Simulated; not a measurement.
Input (HF/def2-TZVP):

Input:
```yaml
crystal:
  periodic: [false, false, false]
  atoms:
    - {symbol: Hf, position_ang: [0.11165211, -0.07611599, 0.15421151]}
    - {symbol: O, position_ang: [0.89423775, 0.03190528, -1.41192347]}
    - {symbol: F, position_ang: [-1.68809485, 0.58056766, 0.02135096]}
basis:
  gaussian:
    orbitals: def2-TZVP
hamiltonian:
  xc: {name: HF}
magnetization: {spin_polarized: true, initial_magnetization: 1}
relax: {f_tol: 0.003, max_steps: 100}
```

Output:

```
Functional definition: HF
integrals: 0.03 GiB planned
879 factors; their error is unknown
mean field: 0.22 GiB planned
mean field evaluation 1: about -6029.0254 eV, gradient 4.9e1 eV
mean field evaluation 2: about -6018.8981 eV, gradient 7.3e1 eV
mean field evaluation 4: about -6038.8623 eV, gradient 3.2e0 eV
mean field evaluation 8: about -6038.9330 eV, gradient 2.5e-1 eV
mean field evaluation 16: about -6039.0554 eV, gradient 2.1e-5 eV
mean field evaluation 32: about -6034.7404 eV, gradient 2.1e1 eV
mean field evaluation 64: about -6036.5442 eV, gradient 1.2e0 eV
mean field evaluation 96: about -6037.0532 eV, gradient 2.1e0 eV
mean field evaluation 128: about -6036.5975 eV, gradient 1.4e0 eV
mean field evaluation 160: about -6036.4820 eV, gradient 3.0e0 eV
mean field evaluation 192: about -6035.9761 eV, gradient 2.7e0 eV
mean field evaluation 224: about -6035.2635 eV, gradient 2.7e0 eV
mean field evaluation 256: about -6038.8623 eV, gradient 3.2e0 eV
mean field -6039.05538108 eV, -221.9311918358 hartree, gradient 4.5e-5 eV, S^2 0.757419; 2 other end points of the search recorded, 0 dependent functions left out
the calculation of the forces begins
reference -6039.05538108 eV, -221.9311918358 hartree; 15, 14 occupied and 87, 88 virtual orbitals, 879 factors
relax step   1: F+E_penalty+E_count = -6039.05538108 eV  Δ(F+E_penalty+E_count) = +0.000e0 eV  max|allowed force component| = 1.439e0 eV/Å  Δτ_max = 0.0000 Å  (404 SCF iters, accepted)
these checks for a lower state are left out or cut short: starts, cluster_reference, orbital_swaps, neighbouring_geometries, increment
integrals: 0.03 GiB planned
879 factors; their error is unknown
mean field: 0.22 GiB planned
mean field -6039.08448277 eV, -221.9322613032 hartree, gradient 2.2e-5 eV, S^2 0.756237; 0 other end points of the search recorded, 0 dependent functions left out
the calculation of the forces begins
reference -6039.08448277 eV, -221.9322613032 hartree; 15, 14 occupied and 87, 88 virtual orbitals, 879 factors
relax step   2: F+E_penalty+E_count = -6039.08448277 eV  Δ(F+E_penalty+E_count) = -2.910e-2 eV  max|allowed force component| = 1.785e-1 eV/Å  Δτ_max = 0.0572 Å  (57 SCF iters, accepted)
these checks for a lower state are left out or cut short: starts, cluster_reference, orbital_swaps, neighbouring_geometries, increment
integrals: 0.03 GiB planned
879 factors; their error is unknown
mean field: 0.22 GiB planned
mean field evaluation 288: about -6039.0858 eV, gradient 2.8e-1 eV
mean field -6039.08590535 eV, -221.9323135822 hartree, gradient 2.4e-5 eV, S^2 0.756323; 0 other end points of the search recorded, 0 dependent functions left out
the calculation of the forces begins
reference -6039.08590535 eV, -221.9323135822 hartree; 15, 14 occupied and 87, 88 virtual orbitals, 879 factors
relax step   3: F+E_penalty+E_count = -6039.08590535 eV  Δ(F+E_penalty+E_count) = -1.423e-3 eV  max|allowed force component| = 8.229e-2 eV/Å  Δτ_max = 0.0095 Å  (52 SCF iters, accepted)
these checks for a lower state are left out or cut short: starts, cluster_reference, orbital_swaps, neighbouring_geometries, increment
integrals: 0.03 GiB planned
879 factors; their error is unknown
mean field: 0.22 GiB planned
mean field -6039.08602304 eV, -221.9323179074 hartree, gradient 1.8e-5 eV, S^2 0.756301; 0 other end points of the search recorded, 0 dependent functions left out
the calculation of the forces begins
reference -6039.08602304 eV, -221.9323179074 hartree; 15, 14 occupied and 87, 88 virtual orbitals, 879 factors
relax step   4: F+E_penalty+E_count = -6039.08602304 eV  Δ(F+E_penalty+E_count) = -1.177e-4 eV  max|allowed force component| = 1.070e-2 eV/Å  Δτ_max = 0.0023 Å  (57 SCF iters, accepted)
these checks for a lower state are left out or cut short: starts, cluster_reference, orbital_swaps, neighbouring_geometries, increment
integrals: 0.03 GiB planned
879 factors; their error is unknown
mean field: 0.22 GiB planned
mean field -6039.08602469 eV, -221.9323179679 hartree, gradient 1.8e-5 eV, S^2 0.756291; 0 other end points of the search recorded, 0 dependent functions left out
the calculation of the forces begins
reference -6039.08602469 eV, -221.9323179679 hartree; 15, 14 occupied and 87, 88 virtual orbitals, 879 factors
relax step   5: F+E_penalty+E_count = -6039.08602469 eV  Δ(F+E_penalty+E_count) = -1.648e-6 eV  max|allowed force component| = 1.040e-3 eV/Å  Δτ_max = 0.0004 Å  (59 SCF iters, accepted)
integrals: 0.03 GiB planned
879 factors; their error is unknown
mean field: 0.22 GiB planned
mean field evaluation 320: about -6038.9642 eV, gradient 2.3e-1 eV
mean field evaluation 352: about -6038.2667 eV, gradient 4.4e0 eV
mean field evaluation 384: about -6038.1140 eV, gradient 1.9e0 eV
mean field evaluation 416: about -6036.8476 eV, gradient 1.9e0 eV
mean field evaluation 448: about -6033.8230 eV, gradient 2.0e1 eV
mean field evaluation 480: about -6036.1768 eV, gradient 1.2e0 eV
mean field evaluation 512: about -6035.1792 eV, gradient 2.3e0 eV
mean field evaluation 544: about -6033.7949 eV, gradient 2.1e1 eV
mean field evaluation 576: about -6038.9642 eV, gradient 2.3e-1 eV
mean field -6039.08602469 eV, -221.9323179679 hartree, gradient 1.8e-5 eV, S^2 0.756291; 3 other end points of the search recorded, 0 dependent functions left out
the calculation of the forces begins
reference -6039.08602469 eV, -221.9323179679 hartree; 15, 14 occupied and 87, 88 virtual orbitals, 879 factors
Total energy: -6039.08602469 eV, -221.9323179679 hartree
Atom 0 at     0.098914    -0.061599     0.112549 Å, force     0.000231    -0.000307     0.000935 eV/Å
Atom 1 at     0.932455     0.016750    -1.404108 Å, force     0.000733    -0.000002    -0.001040 eV/Å
Atom 2 at    -1.713574     0.581205     0.055198 Å, force    -0.000964     0.000309     0.000105 eV/Å
Dipole moment:     0.083448    -0.252105     0.920744 e Å
```

The spin state was set by rule; other spins were not relaxed.
